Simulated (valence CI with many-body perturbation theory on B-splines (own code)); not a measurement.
# Lv35+: E2, M1 decay

Calculated by valence CI with perturbative core correlation (CI+MBPT): three valence electrons over a frozen Dirac-Fock core [Xe] 4f14 5d10, radial functions for each j: 7 s, 7 p, 7 d, 7 f, 4 g, 2 h, with the one-electron correlation potential Σ1, the two-electron term Σ2, the three-electron term Σ3, Breit, model QED; selected CI, second order for the rest, scaled by the run's own slope (own B-spline code, finite nucleus).

No measured spectrum was set against this ion. As an estimate, large intervals hold to a few tenths of a per cent, small ones and those within an open d or f shell to about a per cent. Excitations out of the core, of the other parity, are not computed and may begin above about 176 eV (a cautious bound); beyond it only levels of the ground parity were kept, without lifetimes. The start configuration was taken from a lighter ion of the sequence.

Lines 1 to 50 of 120 in falling wavelength, among levels below 1422900 cm⁻¹, chosen from the decays that carry over 1 % of a level's rate. Wavelengths and rates use the calculated energies. Electric multipoles are in the length gauge, E1 and E2 with the static RPA response of the core. S is in atomic units (e²a₀⁴ for E2 and M2, e²a₀⁶ for E3), for M1 in squared Bohr magnetons. Weak lines are less certain than strong ones. Lines between different terms over intervals too small for the method are left out, as are lines whose strength nearly cancels.

Levels are named by their leading jj configuration (3d3/2^4 stands for four electrons in 3d with j = 3/2), which in mixed levels can hold well under half, so a name can repeat and another be missing. Letters in brackets count levels of one name in rising energy.

```tsv
λ vac (nm)	Upper	Lower	Type	A (s⁻¹)	S (a.u.)
932.1	(5f5/2^2 5f7/2) J=9/2 [b]	(5f5/2^2 5f7/2) J=11/2 [b]	M1	8.19e+00	2.46e+00
773.5	(5f5/2^2 5f7/2) J=7/2 [a]	(5f5/2^2 5f7/2) J=9/2 [a]	M1	3.08e+01	4.23e+00
677.1	(5f5/2^2 5f7/2) J=15/2	(5f5/2^2 5f7/2) J=13/2	M1	2.52e+01	4.64e+00
505.3	(5f5/2^3) J=5/2	(5f5/2^3) J=3/2	M1	4.09e+00	1.17e-01
449.7	(5f5/2^2 5f7/2) J=9/2 [b]	(5f5/2^2 5f7/2) J=7/2 [b]	M1	1.33e+02	4.47e+00
425.4	(5f5/2^2 5f7/2) J=1/2	(5f5/2^2 5f7/2) J=3/2 [a]	M1	9.13e+01	5.21e-01
422.7	(5f5/2^2 5f7/2) J=3/2 [b]	(5f5/2^2 5f7/2) J=3/2 [a]	M1	1.06e+02	1.19e+00
410.6	(5f5/2^2 5f7/2) J=3/2 [b]	(5f5/2^2 5f7/2) J=5/2 [a]	M1	3.91e+01	4.01e-01
392.2	(5f5/2^2 5f7/2) J=11/2 [b]	(5f5/2^2 5f7/2) J=13/2	M1	2.54e+01	6.82e-01
362.6	(5f5/2^2 5f7/2) J=13/2	(5f5/2^2 5f7/2) J=11/2 [a]	M1	2.97e+02	7.34e+00
333.4	(5f5/2 5f7/2^2) J=17/2	(5f5/2 5f7/2^2) J=15/2	M1	1.39e+02	3.45e+00
286.3	(5f5/2^2 5f7/2) J=9/2 [b]	(5f5/2^2 5f7/2) J=7/2 [a]	M1	4.98e+00	4.34e-02
269.4	(5f5/2^2 5f7/2) J=11/2 [b]	(5f5/2^2 5f7/2) J=9/2 [a]	M1	8.00e+01	6.95e-01
248.7	(5f5/2 5f7/2^2) J=9/2 [c]	(5f5/2 5f7/2^2) J=9/2 [b]	M1	1.04e+02	5.94e-01
231.8	(5f5/2^2 5f7/2) J=7/2 [c]	(5f5/2^2 5f7/2) J=9/2 [b]	M1	1.04e+02	3.85e-01
217.6	(5f5/2 5f7/2^2) J=13/2 [b]	(5f5/2 5f7/2^2) J=13/2 [a]	M1	1.25e+02	6.67e-01
209.0	(5f5/2^2 5f7/2) J=9/2 [b]	(5f5/2^2 5f7/2) J=9/2 [a]	M1	1.36e+02	4.62e-01
204.2	(5f5/2^3) J=5/2	(5f5/2^3) J=9/2	E2	7.22e-01	1.37e-01
188.4	(5f5/2^2 5f7/2) J=11/2 [b]	(5f5/2^2 5f7/2) J=11/2 [a]	M1	7.44e+01	2.21e-01
186.2	(5f5/2 5f7/2^2) J=9/2 [c]	(5f5/2 5f7/2^2) J=7/2 [a]	M1	1.82e+02	4.36e-01
184.5	(5f5/2 5f7/2^2) J=7/2 [b]	(5f5/2^2 5f7/2) J=7/2 [c]	M1	1.88e+03	3.50e+00
175.0	(5f5/2^2 5f7/2) J=7/2 [c]	(5f5/2^2 5f7/2) J=5/2 [b]	M1	1.05e+03	1.66e+00
168.6	(5f5/2 5f7/2^2) J=9/2 [c]	(5f5/2 5f7/2^2) J=9/2 [a]	M1	1.64e+02	2.91e-01
164.1	(5f5/2 5f7/2^2) J=5/2 [c]	(5f5/2 5f7/2^2) J=5/2 [b]	M1	7.30e+02	7.18e-01
163.7	(5f5/2^2 5f7/2) J=5/2 [a]	(5f5/2^3) J=5/2	M1	7.82e+02	7.63e-01
161.8	(5f5/2^2 5f7/2) J=3/2 [a]	(5f5/2^3) J=5/2	M1	4.67e+02	2.94e-01
157.5	(5f5/2 5f7/2^2) J=7/2 [c]	(5f5/2 5f7/2^2) J=7/2 [a]	M1	6.40e+02	7.43e-01
156.9	(5f5/2^2 5f7/2) J=7/2 [a]	(5f5/2^3) J=5/2	M1	3.42e+02	3.91e-01
156.7	(5f5/2^2 5f7/2) J=9/2 [b]	(5f5/2^2 5f7/2) J=11/2 [a]	M1	2.14e+01	3.06e-02
154.7	(5f5/2 5f7/2^2) J=9/2 [c]	(5f5/2^2 5f7/2) J=7/2 [c]	M1	6.16e+02	8.46e-01
154.3	(5f5/2 5f7/2^2) J=11/2 [a]	(5f5/2^2 5f7/2) J=11/2 [b]	M1	7.08e+02	1.16e+00
150.7	(5f5/2 5f7/2^2) J=5/2 [c]	(5f5/2 5f7/2^2) J=3/2 [b]	M1	1.99e+03	1.51e+00
148.0	(5f5/2 5f7/2^2) J=9/2 [b]	(5f5/2^2 5f7/2) J=9/2 [b]	M1	3.12e+03	3.75e+00
146.9	(5f5/2 5f7/2^2) J=7/2 [a]	(5f5/2^2 5f7/2) J=5/2 [b]	M1	2.68e+02	2.52e-01
144.3	(5f5/2 5f7/2^2) J=13/2 [a]	(5f5/2^2 5f7/2) J=13/2	M1	2.31e+03	3.60e+00
142.1	(5f5/2 5f7/2^2) J=3/2 [a]	(5f5/2^2 5f7/2) J=3/2 [b]	M1	3.63e+02	1.55e-01
140.5	(5f5/2 5f7/2^2) J=3/2 [a]	(5f5/2^2 5f7/2) J=5/2 [b]	M1	1.26e+03	5.17e-01
134.4	(5f5/2 5f7/2^2) J=7/2 [c]	(5f5/2^2 5f7/2) J=7/2 [c]	M1	1.61e+03	1.16e+00
133.5	(5f5/2 5f7/2^2) J=15/2	(5f5/2^2 5f7/2) J=15/2	M1	5.53e+03	7.81e+00
131.8	(5f5/2 5f7/2^2) J=11/2 [b]	(5f5/2^2 5f7/2) J=9/2 [b]	M1	2.36e+03	2.40e+00
131.0	(5f5/2 5f7/2^2) J=7/2 [a]	(5f5/2^2 5f7/2) J=7/2 [b]	M1	1.88e+03	1.25e+00
130.9	(5f5/2^2 5f7/2) J=7/2 [b]	(5f5/2^3) J=5/2	M1	1.08e+04	7.21e+00
128.1	(5f5/2^2 5f7/2) J=7/2 [c]	(5f5/2^2 5f7/2) J=7/2 [a]	M1	3.69e+02	2.30e-01
124.5	(5f5/2 5f7/2^2) J=5/2 [a]	(5f5/2^2 5f7/2) J=3/2 [b]	M1	1.46e+03	6.27e-01
123.9	(5f5/2^2 5f7/2) J=7/2 [c]	(5f5/2^2 5f7/2) J=5/2 [a]	M1	2.01e+03	1.13e+00
123.6	(5f5/2^2 5f7/2) J=5/2 [a]	(5f5/2^3) J=3/2	M1	8.61e+03	3.62e+00
123.2	(5f5/2 5f7/2^2) J=5/2 [a]	(5f5/2^2 5f7/2) J=5/2 [b]	M1	1.45e+02	6.05e-02
122.6	(5f5/2^2 5f7/2) J=3/2 [a]	(5f5/2^3) J=3/2	M1	8.23e+03	2.25e+00
119.9	(5f5/2 5f7/2^2) J=9/2 [a]	(5f5/2^2 5f7/2) J=7/2 [a]	M1	5.28e+03	3.38e+00
119.3	(5f5/2^2 5f7/2) J=11/2 [a]	(5f5/2^3) J=9/2	M1	1.74e+04	1.31e+01
```

Cost: the run behind this needed 1.8 min (wall time) on one thread of Intel Xeon at 2.3 GHz. The host was shared with other jobs, which can slow a run.
